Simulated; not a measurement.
Species: Db+. Configuration: [Rn] 5f14 6d2 7s2.

Method: Dirac Kohn-Sham, Slater X-alpha with alpha = 0.68, spin-unpolarised, spherical densities, finite nucleus; open shells fill j = l - 1/2 first; Fermi nuclear charge, rms radius 5.96 fm (estimated from 0.836 A^(1/3) + 0.57 fm); computed with a radial shooting solver on a logarithmic mesh with Libxc functionals.

Energy parts (hartree):
| part | energy |
|---|---|
| total | -39700.2499 |
| kinetic | 53086.3037 |
| electron-nucleus | -106634.2608 |
| Hartree | 14445.8138 |
| exchange | -598.1066 |

Orbitals (lengths in bohr, moments of r in powers of bohr; <r^-3> diverges for s and p1/2; r(max) is where P^2 peaks):
| orbital | occ. | eigenvalue (hartree) | <r^4> | <r> | <r^-3> | r(max) | small-component weight |
|---|---|---|---|---|---|---|---|
| 1s1/2 | 2 | -5916.418 | 9.363e-08 | 0.01107 | - | 0.006224 | 1.75e-01 |
| 2s1/2 | 2 | -1166.063 | 0.00001175 | 0.04549 | - | 0.03913 | 4.24e-02 |
| 2p1/2 | 2 | -1132.615 | 6.349e-06 | 0.03593 | - | 0.02654 | 4.28e-02 |
| 2p3/2 | 4 | -854.5599 | 0.00001576 | 0.04810 | 57760 | 0.03735 | 3.38e-02 |
| 3s1/2 | 2 | -306.5508 | 0.0004189 | 0.1195 | - | 0.1116 | 1.48e-02 |
| 3p1/2 | 2 | -290.5475 | 0.0003436 | 0.1111 | - | 0.1021 | 1.48e-02 |
| 3p3/2 | 4 | -224.3198 | 0.0006626 | 0.1328 | 15210 | 0.1233 | 1.22e-02 |
| 3d3/2 | 4 | -199.0853 | 0.0004046 | 0.1136 | 2744 | 0.09367 | 1.21e-02 |
| 3d5/2 | 6 | -186.8840 | 0.0004820 | 0.1197 | 1929 | 0.09902 | 1.15e-02 |
| 4s1/2 | 2 | -84.18586 | 0.008016 | 0.2571 | - | 0.2471 | 5.65e-03 |
| 4p1/2 | 2 | -76.55295 | 0.007846 | 0.2532 | - | 0.2417 | 5.57e-03 |
| 4p3/2 | 4 | -58.17507 | 0.01394 | 0.2938 | 4311 | 0.2811 | 4.53e-03 |
| 4d3/2 | 4 | -46.16032 | 0.01357 | 0.2862 | 751.6 | 0.2672 | 4.32e-03 |
| 4d5/2 | 6 | -43.00229 | 0.01570 | 0.2975 | 511.0 | 0.2778 | 4.09e-03 |
| 4f5/2 | 6 | -27.16179 | 0.01373 | 0.2781 | 135.7 | 0.2293 | 3.74e-03 |
| 4f7/2 | 8 | -26.25938 | 0.01470 | 0.2834 | 124.4 | 0.2338 | 3.65e-03 |
| 5s1/2 | 2 | -20.37809 | 0.1237 | 0.5158 | - | 0.4973 | 2.05e-03 |
| 5p1/2 | 2 | -17.10242 | 0.1390 | 0.5278 | - | 0.5045 | 1.94e-03 |
| 5p3/2 | 4 | -12.10429 | 0.2509 | 0.6117 | 1163 | 0.5813 | 1.53e-03 |
| 5d3/2 | 4 | -7.31472 | 0.3635 | 0.6595 | 177.5 | 0.6086 | 1.30e-03 |
| 5d5/2 | 6 | -6.58682 | 0.4292 | 0.6871 | 117.8 | 0.6318 | 1.21e-03 |
| 6s1/2 | 2 | -3.32570 | 2.745 | 1.113 | - | 1.024 | 5.23e-04 |
| 6p1/2 | 2 | -2.28334 | 4.130 | 1.219 | - | 1.095 | 4.33e-04 |
| 6p3/2 | 4 | -1.44555 | 9.366 | 1.487 | 178.9 | 1.309 | 2.90e-04 |
| 5f5/2 | 6 | -1.17995 | 1.707 | 0.8884 | 19.37 | 0.7160 | 7.47e-04 |
| 5f7/2 | 8 | -1.05701 | 1.969 | 0.9153 | 17.22 | 0.7313 | 7.11e-04 |
| 7s1/2 | 2 | -0.45787 | 140.7 | 2.935 | - | 2.558 | 7.12e-05 |
| 6d3/2 | 2 | -0.38175 | 61.75 | 2.229 | 12.46 | 1.736 | 1.23e-04 |
| 6d5/2 | 0 | -0.33355 | 84.25 | 2.402 | 7.494 | 1.855 | 1.05e-04 |

The highest occupied level is 6d3/2 at -10.388 eV. The density falls to 0.001 e/bohr^3 at r = 4.52 bohr. The electron density at the nucleus is 1.87e+07 e/bohr^3.

Run time: the calculation behind this took 0.27 s on one thread (processor not recorded).
